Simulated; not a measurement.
Values are calculated unless marked as measured or tabulated.
Question: Species: a nucleus of charge 99.7 with 98 electrons. Configuration: [Rn] 5f11 7s1. Level of theory: Dirac Kohn-Sham, BLYP, spin-unpolarised, spherical densities, finite nucleus; open shells fill j = l - 1/2 first; Fermi nuclear charge, rms radius 5.85 fm (estimated from 0.836 A^(1/3) + 0.57 fm) (a radial shooting solver on a logarithmic mesh with Libxc functionals).

Spin-orbit splittings of the eigenvalues, e(l+1/2) - e(l-1/2), with zeta = 2 splitting/(2l+1) and mean radii in bohr:

shell  occ.  splitting (eV)  zeta (eV)  <r> j=l-1/2  <r> j=l+1/2
2p        6            5757       3838      0.03972      0.05106
3p        6            1354      902.7       0.1214       0.1417
3d       10           260.8      104.3       0.1216       0.1274
4p        6               ?          ?       0.2774       0.3161
4d       10           65.28      26.11       0.3099       0.3210
4f       14           18.10      5.171       0.3038       0.3091
5p        6           94.94      63.30       0.5876       0.6690
5d       10           14.07      5.627       0.7317       0.7595
5f       11           1.981     0.5659        1.078        1.115
6p        6           14.93      9.955        1.394        1.661

Estimate the 4p splitting.

Answer: 367.1 eV (zeta = 244.7 eV).

Time and hardware: the run behind this took 0.2 s of wall time on one thread (processor not recorded).
